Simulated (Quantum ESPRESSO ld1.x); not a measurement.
Po11+, configuration [Xe] 4f14 5d5.

Calculated with ld1.x of Quantum ESPRESSO 7.5: Dirac Kohn-Sham, BLYP, spin-unpolarised, spherical densities, point nucleus; open shells are shared between the two j in proportion to 2j + 1.

Energy parts (eV):
total: -604457
kinetic: 710696
electron-nucleus: -1521956
Hartree: 217727
exchange-correlation: -10924

Orbitals (lengths in bohr, moments of r in powers of bohr; <r^-3> diverges for s and p1/2):
\begin{tabular}{lrrrrrr}
orbital & occ. & eigenvalue (eV) & <r> & <1/r> & <r^-3> & small-component weight \\ \hline
1s1/2 & 2 & -93313.5 & 0.01553 & 105.4 & - & 1.03e-01 \\
2s1/2 & 2 & -16981.4 & 0.06464 & 26.16 & - & 2.40e-02 \\
2p1/2 & 2 & -16328.3 & 0.05290 & 26.09 & - & 2.41e-02 \\
2p3/2 & 4 & -13870.5 & 0.06208 & 20.52 & 25480 & 2.10e-02 \\
3s1/2 & 2 & -4262.33 & 0.1680 & 9.582 & - & 8.10e-03 \\
3p1/2 & 2 & -3967.54 & 0.1587 & 9.487 & - & 8.04e-03 \\
3p3/2 & 4 & -3415.13 & 0.1753 & 8.028 & 6080 & 7.15e-03 \\
3d3/2 & 4 & -2934.89 & 0.1520 & 7.929 & 1071 & 7.04e-03 \\
3d5/2 & 6 & -2818.23 & 0.1571 & 7.610 & 864.3 & 6.81e-03 \\
4s1/2 & 2 & -1133.12 & 0.3696 & 4.082 & - & 2.82e-03 \\
4p1/2 & 2 & -1004.39 & 0.3700 & 3.971 & - & 2.73e-03 \\
4p3/2 & 4 & -867.018 & 0.4047 & 3.467 & 1521 & 2.38e-03 \\
4d3/2 & 4 & -658.306 & 0.4070 & 3.276 & 245.2 & 2.18e-03 \\
4d5/2 & 6 & -632.629 & 0.4179 & 3.164 & 193.2 & 2.10e-03 \\
4f5/2 & 6 & -360.915 & 0.4228 & 2.851 & 44.01 & 1.75e-03 \\
4f7/2 & 8 & -354.862 & 0.4286 & 2.809 & 41.62 & 1.71e-03 \\
5s1/2 & 2 & -349.541 & 0.7912 & 1.766 & - & 8.36e-04 \\
5p1/2 & 2 & -302.774 & 0.8304 & 1.660 & - & 7.59e-04 \\
5p3/2 & 4 & -272.843 & 0.9022 & 1.489 & 333.4 & 6.62e-04 \\
5d3/2 & 2 & -203.174 & 1.018 & 1.292 & 44.58 & 5.20e-04 \\
5d5/2 & 3 & -198.545 & 1.041 & 1.259 & 35.22 & 5.02e-04 \\
\end{tabular}

The highest occupied level is 5d5/2 at -198.55 eV. Summed over all electrons, <r^2> = 19.52 bohr^2, which gives a Langevin (diamagnetic) susceptibility term of -15.5 x 10^-6 cm^3/mol. The density falls to 0.001 e/bohr^3 at r = 2.29 bohr.

Cost: the run behind this took 1.3 s of wall time on one thread (processor not recorded).
